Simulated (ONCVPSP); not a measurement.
**Building the ONCV potential for Ra (LDA (Perdew-Zunger), scalar-relativistic).**

Ra, optimised norm-conserving Vanderbilt (ONCV), made with ONCVPSP 4.0.1 (LDA (Perdew-Zunger), scalar-relativistic). Core [Xe] 4f14 5d10, reference 6s2 6p6 6d1 7s1. Waves: 6s+7s: rc 2.95 bohr, ncon 4, nbas 8, qcut 5.3 1/bohr, 3 projectors, debl 2 Ha; 6p: rc 3.20 bohr, ncon 4, nbas 9, qcut 3.3 1/bohr, 3 projectors, debl 2.4 Ha; 6d: rc 3.35 bohr, ncon 3, nbas 6, qcut 2.5 1/bohr, 2 projectors, debl 2.9 Ha; f scattering state at 0.24 Ha: rc 2.80 bohr, ncon 4, nbas 7, qcut 4.6 1/bohr, 2 projectors, debl 3.6 Ha. Local part: polynomial inside 1.75 bohr (lpopt 2, dvloc0 4 Ha). Core correction: Teter function fitted to the true core (icmod 2), fcfact 0.55.

All-electron outer shells of the reference configuration (LDA (Perdew-Zunger), scalar-relativistic, ld1.x):

| shell | level (eV) | outermost node (bohr) | outermost maximum (bohr) |
| --- | --- | --- | --- |
| 5d | -68.78 | 0.46 | 0.88 |
| 6s | -34.70 | 0.86 | 1.51 |
| 6p | -16.27 | 0.98 | 1.84 |
| 7s | -3.28 | 2.00 | 4.05 |
| 6d | -1.25 | 1.22 | 3.11 |

What the tests gave:

```json
{
 "Cutoffs needed": "7.4 Ha and 9.1 Ha (the cutoffs (Ha) at which the residual kinetic energy of the hardest occupied pseudo-wave falls to 1 and 0.1 mHa per electron) The cutoffs count occupied waves only; projector 2 of the f channel, the hardest unoccupied one, needs 35 Ha at the loose tolerance.",
 "Ghost test": "no bound ghost flagged; GHOST(+) flagged for p at 151.5 eV",
 "Configuration tests": "2 of 4 tests not solved or not reliable",
 "rms error of d²Exc/dni dnj": "4.66 mHa without and 0.30 mHa with the model core"
}
```

Generation and tests took about 4.8 s on one core of a shared server CPU.
